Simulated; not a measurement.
C$_{6}$H$_{12}$O$_{2}$, charge +1, doublet, at a GFN2-xTB geometry (a state made from the parent by changing its charge; the spin is typed, not shown lowest). Base run: R2SCAN/3-21G run with an electronic-structure code.

The input:
Input:
```yaml
crystal:
  periodic: [false, false, false]
  atoms:
    - {symbol: C, position_ang: [-3.87859876, 0.56907484, -0.23906773]}
    - {symbol: C, position_ang: [-2.69519585, -0.32943690, 0.01157181]}
    - {symbol: C, position_ang: [-1.35165221, 0.36119849, -0.07247986]}
    - {symbol: C, position_ang: [-0.15743745, -0.53991423, 0.16191148]}
    - {symbol: O, position_ang: [0.98070711, 0.29253839, 0.42395932]}
    - {symbol: C, position_ang: [2.14111931, -0.14015631, -0.02975134]}
    - {symbol: C, position_ang: [3.30062485, 0.70906270, 0.41729083]}
    - {symbol: O, position_ang: [2.26579798, -1.11327316, -0.72891355]}
    - {symbol: H, position_ang: [-3.76309220, 1.14165276, -1.15883222]}
    - {symbol: H, position_ang: [-4.79595382, -0.01498766, -0.27916002]}
    - {symbol: H, position_ang: [-4.01481834, 1.30056336, 0.56297046]}
    - {symbol: H, position_ang: [-2.82366548, -0.83627884, 0.97736436]}
    - {symbol: H, position_ang: [-2.70688169, -1.15499881, -0.71818678]}
    - {symbol: H, position_ang: [-1.31799885, 1.16739233, 0.67568311]}
    - {symbol: H, position_ang: [-1.22772050, 0.87440248, -1.03385711]}
    - {symbol: H, position_ang: [-0.31201660, -1.19799783, 1.02569627]}
    - {symbol: H, position_ang: [0.09117320, -1.17675346, -0.70374835]}
    - {symbol: H, position_ang: [2.93378746, 1.67941786, 0.74147963]}
    - {symbol: H, position_ang: [4.01827272, 0.80078337, -0.39478626]}
    - {symbol: H, position_ang: [3.79371392, 0.20371123, 1.24815944]}
basis:
  gaussian:
    orbitals: 3-21G.json
hamiltonian:
  xc: r2scan
total_charge: 1
magnetization: {spin_polarized: true, initial_magnetization: 1}
```
The basis file holds 3-21G in the JSON format of the Basis Set Exchange.

Variants of this job, named by their change:

| change | ΔE vs base (eV) | <S^2> |
|---|---|---|
| base | 0.00 | 0.754 |
| charge = 2; multiplicity = 1 | 15.40 | 0.000 |
| charge = 0; multiplicity = 1 | [?] | 0.000 |
| charge = 3; multiplicity = 2 | 35.28 | 1.592 |
| reference = restricted open-shell | 0.02 | 0.750 |
| charge = 2; multiplicity = 3 | 14.85 | 2.007 |
| charge = 1; multiplicity = 6 | 15.46 | 8.761 |
| charge = 1; multiplicity = 4 | [?] | [?] |

Question: Complete the blanks.

Answer: 
- charge = 0; multiplicity = 1, ΔE vs base (eV): -9.28
- charge = 1; multiplicity = 4, ΔE vs base (eV): 5.87
- charge = 1; multiplicity = 4, <S^2>: 3.757

All states are at the same geometry, so the differences are vertical. Another spin state of an ion may lie lower. Anions depend strongly on diffuse functions, and one that lies above the neutral species isn't bound at this level. A row whose <S^2> is well above S(S+1) is a mixture of spin states.
